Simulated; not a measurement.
All-electron atom: Np4+ in [Rn] 5f3 (the NIST ground configuration). Method: Dirac Kohn-Sham, revPBE, spin-unpolarised, spherical densities, finite nucleus; open shells fill j = l - 1/2 first; Fermi nuclear charge, rms radius 5.7436 fm; computed with a radial shooting solver on a logarithmic mesh with Libxc functionals.

Unscreened Slater integrals over Kohn-Sham orbitals (eV). Large and small components are both included. Empty in this configuration: 5f7/2.

integral          value
F0(5f5/2,5f5/2)  19.508
F2(5f5/2,5f5/2)  9.7673
F4(5f5/2,5f5/2)  6.3790
F0(5f5/2,6p3/2)  15.703
F2(5f5/2,6p3/2)  7.0625
G2(5f5/2,6p3/2)  4.5937
G4(5f5/2,6p3/2)  3.4349
F0(5f5/2,6p1/2)  17.053
G2(5f5/2,6p1/2)  6.0578
F0(5f5/2,6s1/2)  18.105
G3(5f5/2,6s1/2)  5.8849
F0(5f5/2,5f7/2)  19.310
F2(5f5/2,5f7/2)  9.6636
F4(5f5/2,5f7/2)  6.3087
G2(5f5/2,5f7/2)  9.6530
G4(5f5/2,5f7/2)  6.3030
G6(5f5/2,5f7/2)  4.6239
F0(6p3/2,6p3/2)  13.977
F2(6p3/2,6p3/2)  7.7090
F0(6p3/2,6p1/2)  14.742
G2(6p3/2,6p1/2)  7.6699
F0(6p3/2,6s1/2)  15.280
G1(6p3/2,6s1/2)  9.1746
F0(6p3/2,5f7/2)  15.614
F2(6p3/2,5f7/2)  7.1087
G2(6p3/2,5f7/2)  4.7400
G4(6p3/2,5f7/2)  3.5263
F0(6p1/2,6p1/2)  15.724
F0(6p1/2,6s1/2)  16.433
G1(6p1/2,6s1/2)  11.345
F0(6p1/2,5f7/2)  16.935
G4(6p1/2,5f7/2)  4.4849
F0(6s1/2,6s1/2)  17.284
F0(6s1/2,5f7/2)  17.962
G3(6s1/2,5f7/2)  5.9559
F0(5f7/2,5f7/2)  19.118
F2(5f7/2,5f7/2)  9.5683
F4(5f7/2,5f7/2)  6.2452
F6(5f7/2,5f7/2)  4.5807

The calculation behind this took 0.2 s on one thread (processor not recorded).
